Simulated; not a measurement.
The same molecule with X = B, Al, Ga, In. PBE0-D4/def2-TZVP geometries, multiplicity 1.

Elements past krypton have def2 core potentials. Scalar relativity is left out up to krypton.

```
 X               molecule  mean X–C bond length / Å  mean X–Cl bond length / Å  HOMO–LUMO gap (ωB97M-V/def2-TZVPP) / eV  HOMO–LUMO gap (B3LYP/def2-TZVPP) / eV  HOMO energy (PBE/def2-TZVPP) / eV
 B             `CB(Cl)Cl`                     1.552                      1.751                                    12.11                                   7.26                              -7.51
Ga  `[CH3][Ga]([Cl])[Cl]`                     1.943                      2.138                                    11.52                                   7.07                              -7.46
In  `[CH3][In]([Cl])[Cl]`                     2.126                      2.323                                    10.74                                   6.33                              -7.24
```

(1) Give the row for X = Al, `[CH3][Al]([Cl])[Cl]`. (An estimate is asked.)

Answers

(1) The program gave:
```csv
X,molecule,mean X–C bond length / Å,mean X–Cl bond length / Å,HOMO–LUMO gap (ωB97M-V/def2-TZVPP) / eV,HOMO–LUMO gap (B3LYP/def2-TZVPP) / eV,HOMO energy (PBE/def2-TZVPP) / eV
Al,`[CH3][Al]([Cl])[Cl]`,1.928,2.090,11.86,7.54,-7.55
```

From B to In the mean X–C bond length rises at each step, by 0.574 Å in all; the mean X–Cl bond length rises at each step, by 0.572 Å in all; the HOMO–LUMO gap (ωB97M-V/def2-TZVPP) falls at each step, by 1.37 eV in all; the HOMO–LUMO gap (B3LYP/def2-TZVPP) isn't monotonic: highest at Al, lowest at In; the HOMO energy (PBE/def2-TZVPP) isn't monotonic: highest at In, lowest at Al. Bonds lengthen as the atom grows down the group.

B3LYP here is the variant with VWN-RPA as its local correlation; programs differ in this.

Positive LUMOs are unbound, so they and the gaps depend on the basis.

Wall-clock times of runs on species here (7 atoms): PBE0-D4/def2-TZVPP single point (4 runs), 1.6 to 2.9 s each; B97M-V/def2-TZVPP single point (4 runs), 4.6 to 9 s each; wB97M-V/def2-TZVPP single point (4 runs), 6.5 to 11 s each; PBE0-D4/def2-TZVP relaxation (4 runs), 8.5 to 51 s each; PBE0-D4/def2-TZVP vibrational analysis (4 runs), 49 s to 1.7 min each. They ran on 4 threads of Arm Neoverse V1 or Arm Neoverse V2. The hosts were shared, and the program was a development build.
